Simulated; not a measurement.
Reactions of C4H4N2, SMILES `N#CCCC#N`.

Gas-phase electronic energies from the program, PBE0-D4/def2-TZVP geometries. CCSD(T)/CBS adds triple-zeta CCSD(T) − MP2 to the extrapolated MP2 energy (def2 sets, frozen cores). This one scheme is used for every species. Elements past krypton have def2 core potentials. For Ge, Sn outer-core shells are correlated without core-valence functions, which leaves a few kJ/mol of doubt a bond. Scalar relativity is left out up to krypton. Each species was taken in one conformer, which may not be the lowest.

Q: Order these by ΔE at CCSD(T)/CBS, lowest first. (An estimate is asked.)
A. `N#CCCC#N` + `[F][GeH2][Cl]` → `N#[C][GeH]([F])[Cl]` + `CCC#N`
B. `N#CCCC#N` + H₂O → `N#CO` + `CCC#N`
C. `N#CCCC#N` + ethanol → `CCOCC#N` + acetonitrile
D. `N#CCCC#N` + `OCF` → `N#CCOCF` + acetonitrile
E. `N#CCCC#N` + `N#[C][SnH]([C]#N)[C]#N` → `N#[C][Sn]([C]#N)([C]#N)[C]#N` + `CCC#N`

A: A (-28.0 kJ/mol), E (-11.9 kJ/mol), C (+35.5 kJ/mol), D (+47.9 kJ/mol), B (+74.6 kJ/mol).

Largest T1 diagnostic: 0.015, for `N#[C][Sn]([C]#N)([C]#N)[C]#N`.

Wall times of runs on species here: PBE0-D4/def2-TZVP vibrational analysis (10 runs), 0.8 s to 2.5 min each. They ran on 2 to 4 threads of various AMD EPYC, Arm Neoverse and Intel Xeon processors (where recorded). Some shared hosts; development build.
